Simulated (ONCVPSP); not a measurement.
## Plane-wave convergence, ONCV potential for iodine (I)

- Element: I (Z = 53)
- Generator: ONCVPSP 4.0.1
- Type: optimised norm-conserving Vanderbilt (ONCV)
- Functional: LDA (Perdew-Wang 92)
- Relativity: scalar-relativistic
- Frozen core: [Ar] 3d10
- Valence charge: 25
- Reference configuration: 4s2 4p6 4d10 5s1.5 5p5.5
- Partial waves: 4s+5s: rc 1.10 bohr, ncon 3, nbas 6, qcut 11.2 1/bohr, 2 projectors; 4p+5p: rc 1.40 bohr, ncon 5, nbas 10, qcut 8.3 1/bohr, 2 projectors; 4d: rc 1.10 bohr, ncon 4, nbas 9, qcut 15.7 1/bohr, 2 projectors, debl 2.9 Ha
- Local potential: polynomial inside 0.90 bohr (lpopt 5, dvloc0 1 Ha)
- Core correction: Teter function, fcfact 5.25, rcfact 1.7

Problem. For each optimised wave give the share of its norm inside rc, the residual kinetic energy above qcut (Ha) and the cutoffs (Ha) for errors of 10, 1, 0.1 and 0.01 mHa per electron.

Solution.

```
         wave  norm inside rc  residual KE  10 mHa  1 mHa  0.1 mHa  0.01 mHa
           4s           0.919      1.3e-05    39.2   47.9     54.9      86.8
           5s           0.073      5.9e-06    35.9   46.4     54.4      61.0
           4p           0.971      3.2e-05    23.4   28.5     32.6      44.8
           5p           0.088      1.4e-05    19.4   25.0     29.8      44.3
           4d           0.733      8.2e-09    48.2   62.2     75.4      87.6
d projector 2           0.092      2.6e-09    42.4   57.0     71.3      84.6
```

The occupied waves need 62 Ha and 75 Ha for 1 and 0.1 mHa.

Timing: the ONCVPSP run behind this took 5.7 s of wall time on one thread (processor not recorded).
